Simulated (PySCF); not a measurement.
BeMe2(PH3)2, C2H12BeP2

Geometry:
```csv
atom,x (Å),y (Å),z (Å)
Be1,0.298,-0.001,0.218
C2,-0.179,0.274,1.922
H3,-1.244,0.082,2.071
H4,-0.047,1.321,2.208
H5,0.318,-0.287,2.711
C6,1.757,-0.261,-0.787
H7,1.549,-0.072,-1.843
H8,2.084,-1.304,-0.756
H9,2.658,0.312,-0.574
P10,-0.875,1.788,-0.506
H11,-0.080,2.813,-0.042
H12,-1.917,2.088,0.346
H13,-1.388,2.559,-1.550
P14,-0.744,-1.806,-0.651
H15,-0.030,-2.821,-0.054
H16,-0.273,-2.093,-1.915
H17,-1.886,-2.594,-0.799
```

Computed, not measured: GIAO X3LYP/def2-SVP magnetisability, rotational g tensor and spin-rotation constants, non-relativistic, gas phase (PySCF 2.14.0). Geometry: GFN2-xTB.

Task: Give the nuclear spin-rotation constants along the inertial axes (H = +C I·J) beside the isotropic shieldings.

Result: Rotational constants 2.6905, 1.4794, 1.4662 GHz. A star marks the isotopologue with that one atom substituted, in its own axes.
| atom | isotope | Caa (kHz) | Cbb (kHz) | Ccc (kHz) | mean (kHz) | σ (ppm) |
| --- | --- | --- | --- | --- | --- | --- |
| Be1 | 9Be | -0.125 | -0.070 | -0.029 | -0.074 | 106.1 |
| H3 | 1H | -0.319 | -0.091 | -0.069 | -0.160 | 32.9 |
| H4 | 1H | -0.009 | -0.162 | -0.172 | -0.114 | 33.0 |
| H5 | 1H | -0.238 | -0.047 | -0.145 | -0.143 | 32.4 |
| H7 | 1H | -0.319 | -0.071 | -0.090 | -0.160 | 32.9 |
| H8 | 1H | -0.009 | -0.165 | -0.170 | -0.114 | 33.0 |
| H9 | 1H | -0.237 | -0.062 | -0.130 | -0.143 | 32.4 |
| P10 | 31P | 2.421 | 1.279 | 1.216 | 1.639 | 609.7 |
| H11 | 1H | -0.096 | -0.077 | -0.163 | -0.112 | 29.6 |
| H12 | 1H | -0.239 | -0.173 | 0.003 | -0.136 | 29.9 |
| H13 | 1H | -0.212 | -0.048 | -0.124 | -0.128 | 29.4 |
| P14 | 31P | 2.422 | 1.295 | 1.200 | 1.639 | 609.8 |
| H15 | 1H | -0.095 | -0.069 | -0.171 | -0.112 | 29.6 |
| H16 | 1H | -0.242 | -0.160 | -0.008 | -0.137 | 30.0 |
| H17 | 1H | -0.210 | -0.066 | -0.107 | -0.128 | 29.4 |
| C2 | 13C* | 0.275 | 0.145 | 0.149 | 0.190 | 195.9 |

For the geometry as given, no vibrational averaging.

The PySCF run behind this (17 atoms in its input) took 15 s on one thread of Arm Neoverse V1, with a peak memory of 0.58 GiB. The host was shared, so the time is rough.
